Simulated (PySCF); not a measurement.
Gas-phase reaction: 2 O3 + 2 GeH2Cl2 → Ge(OH)4 + GeO2 + 4 Cl

Energies from PySCF, thermal terms from the rigid-rotor harmonic-oscillator model, ideal gas at 1 bar. † marks an energy on the PBE0/def2-TZVP geometry and frequencies; other levels use their own. MP2 freezes the core. 6-31G* has spherical d functions here. Open shells (unrestricted): Cl (multiplicity 2); the rest are closed-shell singlets. Spin-orbit splitting is ignored; it lowers the true energy and changes the entropy of Cl. B3LYP is the form with VWN-RPA correlation. Ge: all electrons, no relativistic terms. Ge(OH)4, GeO2: computed as isolated molecules; such fragments, hydroxides, amides, oligomers or adducts are transient or little studied in the gas. MP2 isn't extrapolated to the basis-set limit. Strong static correlation: O3.

```tsv
level	ΔH°(298 K), kJ
B3LYP/6-31G*	…
HF/6-31G*	…
HF/def2-TZVP†	-991
MP2/def2-SVP†	-482
MP2/def2-TZVPP†	…
PBE/def2-TZVP†	-262
PBE0/def2-QZVP†	-428
PBE0/def2-SVP†	…
ωB97M-V/def2-TZVP†	-452
ωB97X-V/def2-TZVP†	-430
```

### Question
Fill in the missing entries.

### Answer

- B3LYP/6-31G*, ΔH°(298 K), kJ: -352
- HF/6-31G*, ΔH°(298 K), kJ: -896
- MP2/def2-TZVPP†, ΔH°(298 K), kJ: -478
- PBE0/def2-SVP†, ΔH°(298 K), kJ: -356
